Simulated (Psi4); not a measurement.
H2F4Ga2, singlet, at the geometry of the source list. Base run: B3LYP/3-21G run with Psi4.

Geometry (Å):
```xyz
8

Ga     1.2651     0.0000     0.0000
Ga    -1.2651     0.0000     0.0000
H      0.0000     1.3327     0.0000
F      2.0829     0.0000     1.5274
F      2.0829     0.0000    -1.5274
H      0.0000    -1.3327     0.0000
F     -2.0829     0.0000     1.5274
F     -2.0829     0.0000    -1.5274
```
All else is at Psi4's defaults (density fitting, Cartesian functions).

The base run was repeated with changes; each row names its change, and settings that it needs were set with it.

| change | basis functions | E (Eh) |
|---|---|---|
| base | 86 | -4229.54776 |
| basis = cc-pVDZ-DK; relativity = spin-free X2C (with scf_type pk) | 120 | -4288.73182 |
| basis = cc-pVDZ-DK; relativity = none (with scf_type pk) | 120 | -4230.62901 |

Total energies compare only within one method and basis.

Basis sets contracted for a relativistic Hamiltonian are a mismatch without it, so the rows without relativity aren't non-relativistic limits. No row has spin-orbit coupling; sets with core potentials leave out the core electrons.
